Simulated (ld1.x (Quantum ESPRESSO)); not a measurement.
## Logarithmic derivatives: Pt, ultrasoft

Pt, ultrasoft, made with ld1.x (Quantum ESPRESSO) 7.5 (LDA (PZ), fully relativistic). Core [Xe] 4f14, reference 5d9 6s1 6p0. Waves: 6s (bound): rcut 1.96, rcutus 2.62 bohr; 6s channel at 1.3 Ry: rcut 1.96, rcutus 2.62 bohr; 6p (bound, empty): rcut 3.80, rcutus 5.00 bohr; 6p channel at 1.95 Ry: rcut 3.80, rcutus 5.00 bohr; 5d (bound): rcut 2.62, rcutus 2.80 bohr; 5d channel at 0.45 Ry: rcut 2.62, rcutus 2.80 bohr. Local part: all-electron potential smoothed inside 4.82 bohr (lloc = -2). Core correction: none. Augmentation charge: PSQ, inside the norm-conserving radii.

Open shells are filled in proportion to 2j + 1 (rel_dist='average').

The phase is arctan(r·u′/u) with u = r·R(r), unwrapped; energies in Ry, scanned from -2 to 5 Ry. A pole is an energy at which the radial function vanishes at the test radius. The pseudo phase is shifted by a multiple of π to meet the all-electron one at the reference energy, and phase errors are pseudo minus all-electron; the curves can meet again beyond the range given. Levels narrower than the energy grid can be missing from the lists of poles.

```json
{"channel": "s", "radius (bohr)": "5.40", "reference energy (Ry)": "-0.44", "poles, all-electron": "-0.39, 1.13, 3.56", "poles, pseudo": "-1.57, -0.39, 1.13, 3.75", "unbroken range about the reference energy with phases within 0.05 rad": "-1.6 to 2.1", "phase error 1 Ry above the reference energy (rad)": "+0.005"}
{"channel": "p1/2", "radius (bohr)": "5.40", "reference energy (Ry)": "-0.10", "poles, all-electron": "0.06, 1.59, 4.11", "poles, pseudo": "0.06, 1.59, 3.79", "unbroken range about the reference energy with phases within 0.05 rad": "below 0.6", "phase error 1 Ry above the reference energy (rad)": "-0.031"}
{"channel": "p3/2", "radius (bohr)": "5.40", "reference energy (Ry)": "-0.06", "poles, all-electron": "0.16, 1.78, 4.39", "poles, pseudo": "0.16, 1.78, 3.83", "unbroken range about the reference energy with phases within 0.05 rad": "below 0.6", "phase error 1 Ry above the reference energy (rad)": "-0.118"}
{"channel": "d3/2", "radius (bohr)": "5.40", "reference energy (Ry)": "-0.53", "poles, all-electron": "-0.53, 0.88, 2.78", "poles, pseudo": "-0.53, 0.88, 3.01", "unbroken range about the reference energy with phases within 0.05 rad": "below 1.5", "phase error 1 Ry above the reference energy (rad)": "+0.000"}
{"channel": "d5/2", "radius (bohr)": "5.40", "reference energy (Ry)": "-0.43", "poles, all-electron": "-0.43, 0.91, 2.84", "poles, pseudo": "-0.43, 0.92, 3.07", "unbroken range about the reference energy with phases within 0.05 rad": "below 1.5", "phase error 1 Ry above the reference energy (rad)": "+0.000"}
```

The ghost test of this file was not conclusive. Its overlap operator is not positive definite in a basis up to 400 Ry (lowest eigenvalue s -0.55), so the file is unfit for use: the generalised eigenproblem breaks down once the basis is large enough, and its test numbers describe a broken file.

Phases in the d5/2 channel:

| E (Ry) | all-electron | pseudo |
| --- | --- | --- |
| -2.00 | 1.442 | 1.442 |
| -1.76 | 1.434 | 1.434 |
| -1.52 | 1.424 | 1.424 |
| -1.28 | 1.412 | 1.412 |
| -1.04 | 1.395 | 1.395 |
| -0.80 | 1.371 | 1.371 |
| -0.56 | 1.327 | 1.327 |
| -0.32 | -1.822 | -1.821 |
| -0.08 | -1.938 | -1.938 |
| 0.16 | -2.274 | -2.273 |
| 0.40 | -3.914 | -3.914 |
| 0.64 | -4.541 | -4.541 |
| 0.88 | -4.699 | -4.697 |
| 1.12 | -4.794 | -4.790 |
| 1.36 | -4.905 | -4.892 |
| 1.60 | -5.204 | -5.120 |
| 1.84 | -7.015 | -6.518 |
| 2.08 | -7.619 | -7.532 |
| 2.32 | -7.747 | -7.706 |
| 2.56 | -7.808 | -7.777 |
| 2.80 | -7.848 | -7.819 |
| 3.04 | -7.883 | -7.851 |
| 3.28 | -7.919 | -7.878 |
| 3.52 | -7.969 | -7.905 |
| 3.76 | -8.063 | -7.938 |
| 4.00 | -8.411 | -7.983 |
| 4.24 | -10.359 | -8.066 |
| 4.48 | -10.782 | -8.307 |
| 4.72 | -10.882 | -9.811 |
| 4.96 | -10.928 | -10.671 |

Cost: the calculation behind this took 1.9 s of wall time on one thread (processor not recorded).
